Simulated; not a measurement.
Total energies of Ge(vinyl)3(tBu) (C10H18Ge) from the program at PBE-D4/def2-SVP, gas phase (1 Eh = 27.2114 eV = 2625.5 kJ/mol). The reference geometry is relaxed at PBE-D4/def2-SVP.

Cartesian coordinates in Å:
```
Ge -0.268 0.351 0.328
C -1.990 -0.398 0.888
C -2.134 -1.344 1.836
H -2.896 -0.029 0.370
H -1.270 -1.747 2.393
H -3.123 -1.759 2.106
C 1.046 0.191 1.773
C 0.755 0.359 3.077
H 2.094 -0.028 1.494
H -0.270 0.582 3.423
H 1.526 0.285 3.865
C -0.513 2.243 -0.121
C 0.126 3.249 0.506
H -1.215 2.491 -0.940
H 0.830 3.058 1.334
H -0.029 4.307 0.228
C 0.389 -0.639 -1.295
C -0.680 -0.540 -2.394
C 0.615 -2.106 -0.905
C 1.699 0.007 -1.767
H -0.350 -1.086 -3.307
H -1.645 -0.987 -2.075
H -0.874 0.511 -2.695
H -0.316 -2.582 -0.535
H 1.383 -2.211 -0.110
H 0.966 -2.694 -1.783
H 2.496 -0.055 -0.997
H 1.564 1.079 -2.022
H 2.083 -0.509 -2.676
```

```tsv
state	geometry	energy (Eh)
charge 0 singlet	reference	-2467.45141
charge 1 doublet	reference	-2467.15227
charge -1 doublet	reference	-2467.41964
free Ge atom (triplet)	–	-2076.34106
free C atom (triplet)	–	-37.75124
free H atom (doublet)	–	-0.49863
```

Q: Work out the vertical ionisation energy to the doublet.

A: E(charge 1 doublet) − E(charge 0 singlet) = -2467.15227 − (-2467.45141) = 0.29914 Eh = 8.14 eV. For comparison, −ε of the highest occupied level is 5.83 eV at this level, 2.31 eV less.

Q: Work out the vertical electron affinity, to the doublet.

A: E(charge 0 singlet) − E(charge -1 doublet) = -2467.45141 − (-2467.41964) = -0.03177 Eh = -0.86 eV; negative, so the extra electron isn't bound. The basis lacks diffuse functions, which makes affinities too small.

Q: Give the fundamental gap IE − EA, the Mulliken electronegativity (IE + EA)/2 and the hardness (IE − EA)/2.

A: From the values in Eh: IE − EA = 0.29914 − (-0.03177) = 0.33091 Eh = 9.00 eV; (IE + EA)/2 = 3.64 eV; (IE − EA)/2 = 4.50 eV. The HOMO–LUMO gap of the same run is 4.56 eV, 4.44 eV smaller than the fundamental gap.

Q: What is the binding energy per atom against free atoms?

A: Atoms: 1 × (-2076.34106) + 10 × (-37.75124) + 18 × (-0.49863) = -2462.82880 Eh. Binding: -2462.82880 − (-2467.45141) = 4.62261 Eh = 125.79 eV, or 4.34 eV for each of 29 atoms (no zero-point energy, no counterpoise term).

At PBE-D4/def2-SVP the highest occupied level of the charge -1 doublet lies above zero (up to 3.09 eV). By energy differences it is unbound by 0.86 eV (vertical, to the charge 0 singlet, at PBE-D4/def2-SVP) and held by the finite basis. At PBE-D4/def2-SVP the gap within one spin of the charge -1 doublet nearly closes, so an electron or hole may be smeared out by delocalisation error.

Time and hardware: 3 timed runs behind this (PBE-D4/def2-SVP single point; inputs of 29 atoms) took 1.9 to 4.7 s of wall time each, on 4 threads of AMD EPYC 9R45. Launch command: `dft run in.yaml --threads 4 --pin off --events-out ev --progress --plain --max-ram 6963MiB`. The hosts were shared, so the times are rough. The program was a development build.
